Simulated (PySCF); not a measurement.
An unknown is described by computed data only.

Formula: C2H12BNO2Si2.

| Property | Result |
| --- | --- |
| UV, first state | lowest singlet excitation: 5.64 eV (220 nm, f = 0.019) [TDDFT CAM-B3LYP/def2-SVPD] |
| 13C NMR | chemical shifts (computed TMS as zero) by class: 53.7 (2 C) ppm [GIAO PBE0/pcSseg-1] |
| Rotational structure | rotational constants A, B, C: 1.595, 0.907, 0.689 GHz [PBE0-D3(BJ)/def2-SVP] |
| NMR, other nuclei | isotropic shieldings of nuclei other than C and H, by class: 69 (1 B), 274 (1 N), 202 (2 O), 416 (1 Si), 463 (1 Si) ppm [GIAO PBE0/pcSseg-1] |
| 1H NMR | chemical shifts (computed TMS as zero) by class: 5.22 (1 H), 3.66 (6 H), 3.37 (3 H), -0.26 (2 H) ppm [GIAO PBE0/pcSseg-1] |
| UV, strongest line | among the 10 lowest singlet transitions: S4 at 6.77 eV (183 nm, f = 0.097) [TDDFT CAM-B3LYP/def2-SVPD] |
| Polarisability | 114.7 au [CAM-B3LYP/def2-SVPD] |
| Dipole | 1.39 D [CAM-B3LYP/def2-SVPD] |
| Triplet | lowest triplet excitation (Tamm–Dancoff): 5.10 eV [TDA CAM-B3LYP/def2-SVPD] |
| Valence photoelectron | vertical ionisation energy: 8.74 eV [ΔSCF CAM-B3LYP/def2-SVPD] |

Gas-phase values; electronic properties from PySCF, density fitting. Levels stand in brackets. Isolated species at its PBE0-D3(BJ)/def2-SVP geometry (one conformer only). NMR classes are plain means over equivalent atoms (diastereotopic ones count apart unless rotation or inversion swaps them), as if these changed places fast.

Question: What is the compound? Reason from the data.

Answer: Numbering: `[CH3:1][O:2][B:3]([O:4][CH3:5])[Si@H:6]([NH2:7])[SiH3:8]`. 2 carbons fall into 1 class: methoxy carbon [C1/C5] (53.7 ppm, 2 C, up to 4.5 ppm apart in this geometry). Hydrogen classes from least to most shielded: 1 H on an SiH silicon, Si6 (5.22 ppm), 6 H on 2 methoxy carbons, C1/C5 (3.66 ppm, a mean of values up to 0.7 ppm apart in this geometry), 3 H on an SiH3 silicon, Si8 (3.37 ppm), 2 H on a silicon-bound nitrogen, N7 (-0.26 ppm, a mean of values up to 0.8 ppm apart in this geometry). The other shieldings belong to: 69 ppm, three-coordinate boron [B3]; 274 ppm, silicon-bound nitrogen [N7]; 202 ppm, boron-bound oxygen [O2/O4]; 416 ppm, SiH silicon [Si6]; 463 ppm, SiH3 silicon [Si8]. The first electron is taken from the HOMO, whose largest Löwdin shares are 0.39 on the silicon-bound nitrogen, 0.19 on the SiH3 silicon, 0.19 on the SiH silicon and 0.05 on an Si–H hydrogen. The optimised geometry has point group C1 and is an asymmetric top. Structure: `COB(OC)[Si@H](N)[SiH3]`. The assignments are read from this structure; whether some other isomer fits the data as well wasn't checked. The mirror image fits equally.

Conformer computed: `[CH3:1][O:2][B:3]([O:4][CH3:5])[Si@H:6]([NH2:7])[SiH3:8]`: C1–O2–B3–O4 1°, O2–B3–O4–C5 178°, O2–B3–Si6–N7 11°, H–N7–Si6–B3 -18°, H–N7–Si6–B3 -161°.

Wall time of the runs with 20 atoms in the input: PBE0/pcSseg-1 NMR shielding, 30 s; PBE0-D3(BJ)/def2-SVP geometry optimisation, 3 min; TDDFT CAM-B3LYP/def2-SVPD, 3.5 min. They ran on one thread of Arm Neoverse V2. Each time covers all that its run computed. The hosts were shared with other jobs.
